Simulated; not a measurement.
Reaction: HSeF (SMILES F[SeH]) + H+ → H2SeF+ (SMILES F[SeH2+])
Each species at its own B3LYP-D3(BJ)/def2-TZVP minimum.

Wanted: proton affinity (0 K, harmonic B3LYP-D3(BJ) zero-point energies), positive where energy is released, in kcal/mol. Open shells are spin-unrestricted; no spin-orbit coupling. Correlated methods leave the cores frozen (noble-gas shells, and filled d and f shells in the p block). No relativity. CBS(X,Y): correlation extrapolated as X^-3, Hartree-Fock from the larger set (Q,5: extrapolated as (X+1)exp(-9√X)). A bracket is a step between two methods taken in the basis named. Double hybrids freeze cores in their MP2 part.

CCSD(T)/CBS(cc-pVQZ,cc-pV5Z) + [CCSDT(Q) - CCSD(T)]/cc-pVTZ + [CCSDTQ - CCSDT(Q)]/cc-pVDZ gives 161.3 kcal/mol.

Question: How far off this value is PBE/def2-TZVPD, in which direction, and which of these levels come nearer: B3LYP/def2-TZVPD, PBE0/def2-TZVPD, wB97M-V/def2-TZVPD, B2PLYP/def2-TZVPD, CCSD(T)/CBS(cc-pVQZ,cc-pV5Z)?

Answer: PBE gives 162.3 kcal/mol, 1.0 kcal/mol above it. Differences of the others: B3LYP/def2-TZVPD -0.3; PBE0/def2-TZVPD 0.9; wB97M-V/def2-TZVPD -3.4; B2PLYP/def2-TZVPD -1.0; CCSD(T)/CBS(cc-pVQZ,cc-pV5Z) 0.0 kcal/mol. Nearer than PBE: B3LYP/def2-TZVPD, PBE0/def2-TZVPD, CCSD(T)/CBS(cc-pVQZ,cc-pV5Z).
